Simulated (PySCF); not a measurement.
cis-Sn(OMe2)2F4, C4H12F4O2Sn.
SMILES: `C[O](C)->[Sn]([F])([F])([F])([F])<-[O](C)C`

Level of theory: TDDFT wB97X-D/def2-SVPD, vertical, gas phase, core orbitals frozen in the response, def2 core potentials past Kr (PySCF 2.14.0, density-fitted response routines). Geometry: PBE0-D3(BJ)/def2-SVP; no solvent, vibrations or thermal averaging. Spin–orbit coupling is left out.

Lowest singlets, with some entries withheld (?).

| state | E (eV) | f | main configurations (H = HOMO, L = LUMO) |
| --- | --- | --- | --- |
| S1 | 6.98 | ? | H→L (93%) |
| S2 | 7.13 | ? | H-1→L (94%) |
| S3 | 7.45 | ? | H-2→L (64%), H-3→L (28%) |
| S4 | 7.54 | ? | H-3→L (62%), H-2→L (27%) |
| S5 | 7.61 | ? | H-4→L (76%), H-6→L (16%) |
| S6 | 7.80 | ? | H-7→L (83%) |
| S7 | 7.94 | ? | H-6→L (51%), H-8→L (28%) |
| S8 | 7.98 | ? | H-9→L (56%), H-5→L (29%) |
| S9 | 8.01 | ? | H-10→L (63%), H-9→L (15%) |
| S10 | 8.04 | ? | H-8→L (56%), H-11→L (20%), H-6→L (10%) |

(1) What stands in place of each question mark?

(2) Which level carries the most intensity, and what share of the listed sum of f?

(3) What is the mean static polarisability from the same response equations?

(4) How far apart are S3 and S6, in eV and cm⁻¹?

Answers

(1) 
- S1: f = 0.0090
- S2: f = 0.021
- S3: f = 0.0000
- S4: f = 0.012
- S5: f = 0.0012
- S6: f = 0.0015
- S7: f = 0.077
- S8: f = 0.097
- S9: f = 0.0009
- S10: f = 0.050

(2) S8, with f = 0.097 of 0.269, 36%.

(3) 94.0 au (13.92 Å³), with principal values 89.6, 91.5 and 100.8 au.

(4) 7.804 − 7.446 = 0.358 eV, or about 2880 cm⁻¹.

Time and hardware: the TDDFT wB97X-D/def2-SVPD run behind this (23 atoms in its input) needed 73 s of wall time on 2 threads of AMD EPYC 9R45, with a peak memory of 2.6 GiB. The host was shared, so the time is rough.
